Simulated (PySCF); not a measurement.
An unknown is described by computed data only.

Formula: C3H11NSi2.

- 13C NMR: chemical shifts (computed TMS as zero) by class: 32.6 (1 C), 8.6 (2 C) ppm [GIAO PBE0/pcSseg-1]
- UV, first state: lowest singlet excitation: 5.64 eV (220 nm, f = 0.000) [TDDFT PBE0/def2-SVPD]
- 1H NMR: chemical shifts (computed TMS as zero) by class: 4.86 (4 H), 2.92 (3 H), 1.18 (4 H) ppm [GIAO PBE0/pcSseg-1]
- Triplet: lowest triplet excitation (Tamm–Dancoff): 5.43 eV [TDA PBE0/def2-SVPD]
- Polarisability: 92.1 au [PBE0/def2-SVPD]
- Dipole: 0.28 D [PBE0/def2-SVPD]
- UV, strongest line: among the 6 lowest singlet transitions: S4 at 6.73 eV (184 nm, f = 0.035) [TDDFT PBE0/def2-SVPD]
- NMR, other nuclei: isotropic shieldings of nuclei other than C and H, by class: 258 (1 N), 366 (2 Si) ppm [GIAO PBE0/pcSseg-1]
- Rotational structure: rotational constants A, B, C: 2.901, 2.473, 1.430 GHz [GFN2-xTB]

The electronic properties come from PySCF, for the isolated species, density fitting. Levels stand in brackets. The structure is a single GFN2-xTB conformer in the gas phase; no vibrational or solvent corrections. NMR values are class means; diastereotopic atoms form classes of their own.

Q: Propose a structure and show how it fits.

A: Numbering: `[CH3:1][N:2]1[SiH2:3][CH2:4][CH2:5][SiH2:6]1`. Its formula, C3H11NSi2, gives 1 degree of unsaturation: 1 ring and 0 π bonds in the structure found. 3 carbons fall into 2 classes; from least to most shielded: N-methyl carbon [C1] (32.6 ppm), ring sp3 carbon bound to silicon [C4/C5] (8.6 ppm, 2 C). Hydrogen classes from least to most shielded: 4 H on 2 SiH2 silicons, Si3/Si6 (4.86 ppm), 3 H on an N-methyl carbon, C1 (2.92 ppm), 4 H on 2 like atoms (sp3 carbon bound to silicon), C4/C5 (1.18 ppm). The other shieldings belong to: 258 ppm, nitrogen bridging silicon atoms [N2]; 366 ppm, SiH2 silicon [Si3/Si6]. By its constants the optimised geometry is an asymmetric top. Structure: `CN1[SiH2]CC[SiH2]1`. Computed isomers that give other values at the same levels: `[SiH3]C[Si@@H]1CCN1` (13C chemical shifts (computed TMS as zero) by class: 48.0 (1 C), 14.1 (1 C), -2.3 (1 C) ppm); `CN[SiH]1C[SiH2]C1` (13C chemical shifts (computed TMS as zero) by class: 30.3 (1 C), -0.5 (2 C) ppm); `[H]/N=C\[C@@H]([SiH3])C[SiH3]` (13C chemical shifts (computed TMS as zero) by class: 179.7 (1 C), 36.9 (1 C), 9.7 (1 C) ppm). The assignments are read from this structure; whether some other isomer fits the data as well wasn't checked.

Wall-clock times with 17 atoms in the input: TDDFT PBE0/def2-SVPD, 27 s; PBE0/pcSseg-1 NMR shielding (4 runs), 22 to 43 s each. They ran on one thread of various Arm Neoverse processors (where recorded). Each time covers all that its run computed. Some hosts were shared with other jobs, which can slow a run.
